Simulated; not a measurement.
The numbers below are computed, except where a source is named.
All-electron atom: Hg+ in [Xe] 4f14 5d10 6s1. Code: a radial shooting solver on a logarithmic mesh with Libxc functionals. Model: scalar-relativistic Kohn-Sham, exchange-only r2SCAN, spin-polarised, spherical densities, finite nucleus; open shells are filled with parallel spins first (spin-orbit coupling, left out, can overturn this in heavy ions); meta-GGA in the generalised Kohn-Sham scheme; Fermi nuclear charge, rms radius 5.4648 fm.

Local quantities along the radius. ELF = 1/(1 + alpha^2) is the electron localisation function; alpha = (tau - tau_W)/tau_unif compares the Pauli kinetic energy density with that of the uniform gas (summed over spins); 4 pi r^2 rho is in e/bohr. tau is taken from the large components.

r (bohr)     ELF    alpha  4 pi r^2 rho
0.0008551  1.000  0.02193         8.735
0.001168   0.999  0.02370         13.80
0.001596   0.999  0.02658         21.39
0.002163   0.999  0.03110         31.97
0.002955   0.999  0.03882         46.68
0.004037   0.997  0.05239         65.04
0.005515   0.994  0.07816         85.07
0.007534   0.983   0.1323         102.4
0.01029    0.937   0.2590         111.1
0.01406    0.754   0.5705         107.9
0.01906    0.433    1.145         99.68
0.02604    0.344    1.380         103.0
0.03557    0.572   0.8656         127.6
0.04859    0.741   0.5905         150.1
0.06639    0.595   0.8243         137.3
0.09069    0.346    1.373         117.1
0.1239     0.586   0.8404         134.8
0.1679     0.700   0.6545         130.1
0.2294     0.319    1.462         83.36
0.3134     0.513   0.9740         85.73
0.4282     0.713   0.6340         84.86
0.5849     0.426    1.160         43.90
0.7991     0.392    1.245         24.87
1.092      0.663   0.7124         18.67
1.48       0.545   0.9139         9.992
2.021      0.342    1.389         3.860
2.761      0.240    1.777         1.180
3.772      0.145    2.432        0.2374
5.154      0.039    4.973       0.02326
7.041      0.003    19.16     0.0008047

On this mesh the ELF has minima near r = 0.022, 0.091, 0.27, 0.68 bohr, which separate the shells, and maxima near 0.049 (0.74), 0.14 (0.70), 0.43 (0.71), 1.1 (0.66).

Self-consistent cycle (total energy in hartree, residual of the potential): 1: -19598.78793, 1e+01; 2: -19611.64948, 5e+00; 3: -19614.59138, 1e+00; 4: -19614.84319, 8e-01; 5: -19614.96325, 3e-02; 6: -19614.97134, 2e-03; 7: -19614.97142, 2e-03; 8: -19614.97143, 2e-03; 9: -19614.97143, 8e-05; 10: -19614.97143, 6e-06.

Timing: the run behind this took 0.33 s of wall time on one thread (processor not recorded).
